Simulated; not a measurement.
Trial structure: Cl3Li3, start arrangement: zigzag chain, atoms in the order Li-Cl-Li-Cl-Li-Cl.

```xyz
6

Li    -0.5582     0.0000    -4.8562
Cl     0.5582     0.0000    -2.9137
Li    -0.5582     0.0000    -0.9712
Cl     0.5582     0.0000     0.9712
Li    -0.5582     0.0000     2.9137
Cl     0.5582     0.0000     4.8562
```
Charge 0, spin multiplicity 1.

Problem. Does this structure survive relaxation with PBE0-D3(BJ)/def2-TZVP, restricted, and what comes out?

Solution. After 38 energy evaluations the energy has fallen by 257.1 kJ/mol and the atoms rearrange to a network that is planar, 6 bonds (3 Cl with 2 neighbours, 3 Li with 2 neighbours). Against the start: No longer counted as bonds: Li3–Cl4 (2.24 → 4.28 Å). Newly counted as bonds: Li1–Cl4 (5.93 → 2.17 Å), Li3–Cl6 (5.93 → 2.17 Å). The end point (D3h): minimum.

Final geometry:
```xyz
6

Li    -0.9162     0.0000    -1.6810
Cl     1.2303     0.0000    -2.0145
Li     1.9145     0.0000     0.0472
Cl    -2.3602     0.0000    -0.0582
Li    -0.9979     0.0000     1.6339
Cl     1.1296     0.0000     2.0726
```

Bonds are judged by distance (1.2 times the sum of covalent radii, 1.32 for bridging hydrogen, 1.5 where pieces are held stiffly; atoms across a flat four-ring of two O, N, S or halogen bridges, and doubly bridged s-block atoms, are not joined).
